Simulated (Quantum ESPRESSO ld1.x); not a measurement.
The numbers below are computed, except where a source is named.
The aim is neutral americium in [Rn] 5f7 7s2. What will ld1.x (Quantum ESPRESSO 7.5) do with this input?

```
 &input
    zed=95.0,
    iswitch=1,
    rel=0,
    lsd=1,
    dft='PZ',
    config='[Rn] 5f7 7s2',
    verbosity='high',
    nspin=1,
    prefix='ld1',
    max_out_wfc=37,
    file_charge='ld1.rho',
 /
```

Answer. Refused. The program stops in ld1_readin with "reading input namelist": the namelist holds a keyword that &input does not know.

Output (excerpt):

```
     Program LD1 v.7.5 starts

 %%%%%%%%%%%%%%%%%%%%%%%%%%%%%%%%%%%%%%%%%%%%%%%%%%%%%%%%%%%%%%%%%%%%%%%%%%%%%%
     Error in routine ld1_readin (5010):
     reading input namelist
 %%%%%%%%%%%%%%%%%%%%%%%%%%%%%%%%%%%%%%%%%%%%%%%%%%%%%%%%%%%%%%%%%%%%%%%%%%%%%%

     stopping ...
```

Run on one thread of a shared host, so times are rough (Intel(R) Xeon(R) Processor @ 2.60GHz): 0.23 s of CPU time, 0.94 s wall, peak memory 26 MiB.
